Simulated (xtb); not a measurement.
xtb input (GFN2-xTB):

```bash
xtb mol.xyz --gfn 2 --sp --chrg 1 --uhf 1
```
mol.xyz:
```
6

B     -0.80130280     0.03717200    -0.01324711
N      0.63022564    -0.02923583     0.01041887
H     -1.44493786    -0.80676648     0.54991677
H     -1.34513778     0.93619658    -0.59604221
H      1.20992710     0.53957348     0.63517377
H      1.17508306    -0.65021282    -0.59574486
```

Output:

```
-----------------------------------------------------------
     |                   =====================                   |
     |                           x T B                           |
     |                   =====================                   |
     |                         S. Grimme                         |
     |          Mulliken Center for Theoretical Chemistry        |
     |                    University of Bonn                     |
      -----------------------------------------------------------

   xtb is free software: you can redistribute it and/or modify it under
   the terms of the GNU Lesser General Public License as published by
   the Free Software Foundation, either version 3 of the License, or
   (at your option) any later version.

   xtb is distributed in the hope that it will be useful,
   but WITHOUT ANY WARRANTY; without even the implied warranty of
   MERCHANTABILITY or FITNESS FOR A PARTICULAR PURPOSE.  See the
   GNU Lesser General Public License for more details.

   Cite this work as:
   * C. Bannwarth, E. Caldeweyher, S. Ehlert, A. Hansen, P. Pracht,
     J. Seibert, S. Spicher, S. Grimme, WIREs Comput. Mol. Sci., 2020, 11,
     e01493. DOI: 10.1002/wcms.1493

   for GFN2-xTB:
   * C. Bannwarth, S. Ehlert and S. Grimme., J. Chem. Theory Comput., 2019,
     15, 1652-1671. DOI: 10.1021/acs.jctc.8b01176
   for GFN1-xTB:
   * S. Grimme, C. Bannwarth, P. Shushkov, J. Chem. Theory Comput., 2017,
     13, 1989-2009. DOI: 10.1021/acs.jctc.7b00118
   for GFN0-xTB:
   * P. Pracht, E. Caldeweyher, S. Ehlert, S. Grimme, ChemRxiv, 2019, preprint.
     DOI: 10.26434/chemrxiv.8326202.v1
   for GFN-FF:
   * S. Spicher and S. Grimme, Angew. Chem. Int. Ed., 2020, 59, 15665-15673.
     DOI: 10.1002/anie.202004239

   for ALPB and GBSA implicit solvation:
   * S. Ehlert, M. Stahn, S. Spicher, S. Grimme, J. Chem. Theory Comput.,
     2021, 17, 4250-4261. DOI: 10.1021/acs.jctc.1c00471

   for ddCOSMO and CPCM-X implicit solvation:
   * M. Stahn, S. Ehlert, S. Grimme, J. Phys. Chem. A,
     2023, XX, XXXX-XXXX. DOI: 10.1021/acs.jpca.3c04382

   for DFT-D4:
   * E. Caldeweyher, C. Bannwarth and S. Grimme, J. Chem. Phys., 2017,
     147, 034112. DOI: 10.1063/1.4993215
   * E. Caldeweyher, S. Ehlert, A. Hansen, H. Neugebauer, S. Spicher,
     C. Bannwarth and S. Grimme, J. Chem. Phys., 2019, 150, 154122.
     DOI: 10.1063/1.5090222
   * E. Caldeweyher, J.-M. Mewes, S. Ehlert and S. Grimme, Phys. Chem. Chem. Phys.
     2020, 22, 8499-8512. DOI: 10.1039/D0CP00502A

   for sTDA-xTB:
   * S. Grimme and C. Bannwarth, J. Chem. Phys., 2016, 145, 054103.
     DOI: 10.1063/1.4959605

   in the mass-spec context:
   * V. Asgeirsson, C. Bauer and S. Grimme, Chem. Sci., 2017, 8, 4879.
[...]
         6        1.0000           -0.6427596             -17.4904 (HOMO)
         7                         -0.5373202             -14.6212 (LUMO)
         8                         -0.2281468              -6.2082
         9                         -0.0343545              -0.9348
        10                          0.0358531               0.9756
        11                          0.0751640               2.0453
        12                          0.0918656               2.4998
      -------------------------------------------------------------
                  HL-Gap            0.1054393 Eh            2.8692 eV
             Fermi-level           -0.6374970 Eh          -17.3472 eV

 SCC (total)                   0 d,  0 h,  0 min,  0.003 sec
 SCC setup                      ...        0 min,  0.000 sec (  3.895%)
 Dispersion                     ...        0 min,  0.000 sec (  1.840%)
 classical contributions        ...        0 min,  0.000 sec (  0.896%)
 integral evaluation            ...        0 min,  0.000 sec ( 11.662%)
 iterations                     ...        0 min,  0.002 sec ( 56.687%)
 molecular gradient             ...        0 min,  0.001 sec ( 18.765%)
 printout                       ...        0 min,  0.000 sec (  5.769%)

         :::::::::::::::::::::::::::::::::::::::::::::::::::::
         ::                     SUMMARY                     ::
         :::::::::::::::::::::::::::::::::::::::::::::::::::::
         :: total energy              -5.672125063930 Eh    ::
         :: gradient norm              0.054064838775 Eh/a0 ::
         :: HOMO-LUMO gap              2.869150749763 eV    ::
         ::.................................................::
         :: SCC energy                -5.739294475166 Eh    ::
         :: -> isotropic ES            0.128762983930 Eh    ::
         :: -> anisotropic ES         -0.013641153152 Eh    ::
         :: -> anisotropic XC          0.007746036726 Eh    ::
         :: -> dispersion             -0.000784515247 Eh    ::
         :: repulsion energy           0.067169411236 Eh    ::
         :: add. restraining           0.000000000000 Eh    ::
         :: total charge               1.000000000000 e     ::
         :::::::::::::::::::::::::::::::::::::::::::::::::::::

           -------------------------------------------------
          |                Property Printout                |
           -------------------------------------------------

    * Orbital Energies and Occupations

         #    Occupation            Energy/Eh            Energy/eV
      -------------------------------------------------------------
         1        2.0000           -0.8660687             -23.5669
         2        2.0000           -0.7875276             -21.4297
         3        2.0000           -0.7825353             -21.2939
         4        2.0000           -0.7341003             -19.9759
         5        2.0000           -0.7271484             -19.7867
         6        1.0000           -0.6427596             -17.4904 (HOMO)
         7                         -0.5373202             -14.6212 (LUMO)
         8                         -0.2281468              -6.2082
         9                         -0.0343545              -0.9348
        10                          0.0358531               0.9756
        11                          0.0751640               2.0453
        12                          0.0918656               2.4998
      -------------------------------------------------------------
                  HL-Gap            0.1054393 Eh            2.8692 eV
             Fermi-level           -0.6374970 Eh          -17.3472 eV

     #   Z          covCN         q      C6AA      α(0)
     1   5 B        2.691     0.279    17.365     6.997
Note: The following floating-point exceptions are signalling: IEEE_DENORMAL
normal termination of xtb
     2   7 N        2.558    -0.175    24.820     7.399
     3   1 H        0.926     0.159     1.329     1.803
     4   1 H        0.926     0.159     1.329     1.803
     5   1 H        0.859     0.289     0.748     1.355
     6   1 H        0.859     0.289     0.748     1.355

 Mol. C6AA /au·bohr⁶  :        172.963033
 Mol. C8AA /au·bohr⁸  :       4040.484189
 Mol. α(0) /au        :         20.710866

Wiberg/Mayer (AO) data.
largest (>0.10) Wiberg bond orders for each atom

 ---------------------------------------------------------------------------
     #   Z sym  total        # sym  WBO       # sym  WBO       # sym  WBO
 ---------------------------------------------------------------------------
     1   5 B    3.098 --     2 N    1.417     3 H    0.803     4 H    0.803
     2   7 N    3.375 --     1 B    1.417     5 H    0.875     6 H    0.875
                             4 H    0.104     3 H    0.104
     3   1 H    0.948 --     1 B    0.803     2 N    0.104
     4   1 H    0.948 --     1 B    0.803     2 N    0.104
     5   1 H    0.917 --     2 N    0.875
     6   1 H    0.917 --     2 N    0.875
 ---------------------------------------------------------------------------

Topologies differ in total number of bonds
Writing topology from bond orders to xtbtopo.mol

molecular dipole:
                 x           y           z       tot (Debye)
 q only:       -0.171       0.008      -0.003
   full:        0.038      -0.002       0.001       0.098
molecular quadrupole (traceless):
                xx          xy          yy          xz          yz          zz
 q only:        4.162      -0.279      -1.743       0.122       0.273      -2.418
  q+dip:        4.343      -0.269      -1.463       0.117      -0.064      -2.880
   full:        3.419      -0.250      -1.555       0.141       1.146      -1.864

           -------------------------------------------------
          | TOTAL ENERGY               -5.672125063930 Eh   |
          | GRADIENT NORM               0.054064838775 Eh/α |
          | HOMO-LUMO GAP               2.869150749763 eV   |
           -------------------------------------------------

------------------------------------------------------------------------
------------------------------------------------------------------------
 total:
 SCF:
```
